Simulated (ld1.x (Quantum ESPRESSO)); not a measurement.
technetium (Tc): RRKJ pseudisation with PBE, scalar-relativistic reference atom.

ld1.x (Quantum ESPRESSO) 7.5 was run on this input:

```
&input
   title='Tc', zed=43., rel=1, dft='PBE', iswitch=3,
   config='[Kr] 4d5 5s1 5p1',
   nld=3, rlderiv=2.30, eminld=-8.0, emaxld=5.0, deld=0.04
 /
 &inputp
   pseudotype=2, tm=.false., rho0=0.02, lloc=2,
   nlcc=.false.,
   file_pseudopw='Tc.UPF', file_wfcaegen='ae.wfc', file_wfcncgen='nc.wfc', file_beta='beta', file_chi='chi'
 /
3
4S  1  0   2.00   0.00  1.15  1.15  0.0
4P  2  1   6.00   0.00  1.50  1.50  0.0
4D  3  2   5.00   0.00  2.10  2.10  0.0
 &test
   configts(1)='4s2 4p6 4d5 5s1 5p1'
 /
```

Command:

```bash
ld1.x < Tc.in > Tc.out
```

Output (shortened: banner, matrices, multipoles, cross overlaps and the repeated all-electron block are left out):

```
Program LD1 v.7.5
     --------------------------- All-electron run ----------------------------

     Tc
     scalar relativistic calculation

     atomic number is 43.00
     dft =PBE   lsd =0 sic =0 latt =0  beta=0.20 tr2=1.0E-14
     Exchange-correlation= PBE
                           (   1   4   3   4   0   0   0)
     mesh =1231 r(mesh) = 100.86670 a.u. xmin = -7.00 dx = 0.01250
     1 Ry =  13.60569312 eV, c = 137.03599908

     n l     nl                  e(Ry)          e(Ha)          e(eV)
     1 0     1S 1( 2.00)     -1533.9327      -766.9664    -20870.2182
     2 0     2S 1( 2.00)      -218.9393      -109.4697     -2978.8215
     2 1     2P 1( 6.00)      -195.9556       -97.9778     -2666.1121
     3 0     3S 1( 2.00)       -38.2256       -19.1128      -520.0856
     3 1     3P 1( 6.00)       -30.6806       -15.3403      -417.4303
     4 0     4S 1( 2.00)        -5.5014        -2.7507       -74.8510
     4 1     4P 1( 6.00)        -3.4411        -1.7205       -46.8181
     3 2     3D 1(10.00)       -18.4724        -9.2362      -251.3293
     4 2     4D 1( 5.00)        -0.5908        -0.2954        -8.0377
     5 0     5S 1( 1.00)        -0.4382        -0.2191        -5.9617
     5 1     5P 1( 1.00)        -0.1542        -0.0771        -2.0973

     final scf error:  2.1E-15 reached in  28 iterations

     Etot =   -8570.913814 Ry,   -4285.456907 Ha, -116613.223141 eV

     Ekin =    8850.184256 Ry,    4425.092128 Ha,  120412.891064 eV
     Encl =  -20651.560754 Ry,  -10325.780377 Ha, -280978.798136 eV
     Eh   =    3486.775633 Ry,    1743.387816 Ha,   47439.999246 eV
     Exc  =    -256.312948 Ry,    -128.156474 Ha,   -3487.315315 eV

     normalization and overlap integrals

     s(1S/1S) =  1.000000  <r> =   0.0343  <r2> =    0.0016  r(max) =   0.0224
     s(2S/2S) =  1.000000  <r> =   0.1496  <r2> =    0.0264  r(max) =   0.1257
     s(2P/2P) =  1.000000  <r> =   0.1304  <r2> =    0.0208  r(max) =   0.1004
     s(3S/3S) =  1.000000  <r> =   0.4154  <r2> =    0.1976  r(max) =   0.3730
     s(3P/3P) =  1.000000  <r> =   0.4163  <r2> =    0.2016  r(max) =   0.3638
     s(4S/4S) =  1.000000  <r> =   1.0576  <r2> =    1.2674  r(max) =   0.9525
     s(4P/4P) =  1.000000  <r> =   1.1719  <r2> =    1.5739  r(max) =   1.0266
     s(3D/3D) =  1.000000  <r> =   0.3990  <r2> =    0.1910  r(max) =   0.3131
     s(4D/4D) =  1.000000  <r> =   1.6975  <r2> =    3.5286  r(max) =   1.2697
     s(5S/5S) =  1.000000  <r> =   3.2260  <r2> =   11.9273  r(max) =   2.6880
     s(5P/5P) =  1.000000  <r> =   4.5199  <r2> =   23.9549  r(max) =   3.5834

     ------------------------ End of All-electron run ------------------------

     --------------------- Generating NC pseudopotential ---------------------

      Generating local pot.: lloc=2, matching radius rcloc =   2.1000

      Wfc   4S  rcut= 1.149  Estimated cut-off energy=       36.71 Ry
      Using 4 Bessel functions for this wfc, rho(0) = 0.020
      This function has    0 nodes for 0 < r <    1.149

      Wfc   4P  rcut= 1.513  Estimated cut-off energy=       79.02 Ry
      This function has    0 nodes for 0 < r <    1.513

     ------------------- End of pseudopotential generation -------------------

     Computing logarithmic derivative in   2.29922
     Computing logarithmic derivative in   2.29922
     Computing the partial wave expansion
     R is outside the sphere for l=    0 j= 0.00
     R is outside the sphere for l=    1 j= 0.00
       no projector for channel:   2

     ---------------------- Testing the pseudopotential ----------------------

     Tc
     scalar relativistic calculation

     atomic number is 43.00   valence charge is 15.00
     dft =PBE   lsd =0 sic =0 latt =0  beta=0.20 tr2=1.0E-14
     mesh =1231 r(mesh) = 100.86670 xmin = -7.00 dx = 0.01250

     n l     nl             e AE (Ry)        e PS (Ry)    De AE-PS (Ry)
     1 0     4S   1( 2.00)       -5.50145       -5.50145       -0.00000
     2 1     4P   1( 6.00)       -3.44107       -3.44107       -0.00000
     3 2     4D   1( 5.00)       -0.59076       -0.59076        0.00000
     2 0     5S   1( 1.00)       -0.43818       -0.43254       -0.00564  !
     3 1     5P   1( 1.00)       -0.15415       -0.15277       -0.00138

     eps = 3.0E-15  iter = 20

     Etot =   -8570.913814 Ry,   -4285.456907 Ha, -116613.223141 eV
     Etotps =  -160.204279 Ry,     -80.102140 Ha,   -2179.690261 eV

     Ekin =      53.774118 Ry,      26.887059 Ha,     731.634147 eV
     Encl =    -334.047215 Ry,    -167.023607 Ha,   -4544.943892 eV
     Ehrt =     130.122583 Ry,      65.061291 Ha,    1770.407932 eV
     Ecxc =     -17.070821 Ry,      -8.535411 Ha,    -232.260354 eV
     Epseu=       7.017056 Ry,       3.508528 Ha,      95.471906 eV

     ---------------------- End of pseudopotential test ----------------------
```

Generation and configuration tests took about 1.3 s on one core of a shared server CPU.
